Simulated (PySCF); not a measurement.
Start geometry of Ag(OPMe3)(CF3) (`C[P+](C)(C)[O-]->[Ag][C](F)(F)F`) from GFN2-xTB (Å):
```
atom  x, y, z in Å
Ag1    0.3281   -1.4944   -1.6133
O2     0.1238   -1.7623    0.5235
P3    -0.0854   -0.3633    1.0023
C4     1.4937    0.7307    0.6246
C5    -0.2064   -0.3768    2.8104
C6    -1.5164    0.4963    0.3555
H7     1.3173    1.6905    1.1090
H8     1.5067    0.8678   -0.4653
H9     2.2978    0.2570    1.0501
H10    0.6829   -0.8241    3.3009
H11   -0.3457    0.6404    3.2588
H12   -1.0470   -0.9600    3.1224
H13   -1.4709    0.6534   -0.7456
H14   -2.4207   -0.1458    0.5646
H15   -1.6693    1.4141    0.8397
C16    0.2646   -0.4629   -3.5530
F17   -0.9004   -0.5183   -4.2984
F18    1.2020   -0.6910   -4.5039
F19    0.3824    0.8420   -3.2978
```

**Question.** What comes out of this run: PySCF 2.14.0, PBE0-D3(BJ)/def2-SVP geometry optimisation, gas phase, def2 core potentials past Kr?

**Answer.** 
```
atom  x, y, z in Å
Ag1    0.1463   -1.1216   -1.9543
O2     0.1149   -1.3637    0.1704
P3    -0.0136   -0.1397    1.0731
C4     1.3685    1.0072    0.8858
C5    -0.0603   -0.6463    2.8025
C6    -1.5203    0.8016    0.7514
H7     1.2768    1.8692    1.5625
H8     1.3942    1.3564   -0.1575
H9     2.3045    0.4687    1.0945
H10    0.8572   -1.2062    3.0329
H11   -0.1454    0.2186    3.4758
H12   -0.9218   -1.3138    2.9494
H13   -1.5027    1.1431   -0.2946
H14   -2.3859    0.1362    0.8821
H15   -1.6131    1.6686    1.4218
C16    0.1571   -0.7903   -3.9987
F17   -0.9422   -1.2634   -4.6382
F18    1.2076   -1.3588   -4.6395
F19    0.2152    0.5275   -4.3346
```

The energy falls by 0.813 eV over 17 energy and gradient evaluations, the largest force component goes from 0.0933 to 3.5e-04 Eh/bohr, and the atoms move by 0.558 Å rms after alignment. The bond that changes most is P3–C4 (ends: phosphorus bonded to 3 C and O; carbon bonded to P and 3 H), which shortens by 0.152 Å. Bonds longer at the end by more than 0.005 Å: 7 of 18; shorter: 9. Among the angles that change most is O2–Ag1–C16, from 158.0° to 177.2°. Among the dihedrals that turn most is O2–P3–C4–H8, from 71° to 61°. Rotational constants go from 1594, 414.5, 390.0 to 1987, 344.5, 339.2 MHz. The orientation of the end geometry is arbitrary; only internal coordinates are fixed.

The run used 206 basis functions and 120 SCF cycles in all. The run took 14 min of wall time on Arm Neoverse N1, one thread, shared host with 64 logical CPUs at a one-minute load of 56, and the process peaked at 1.0 GiB of memory.

No frequency check.
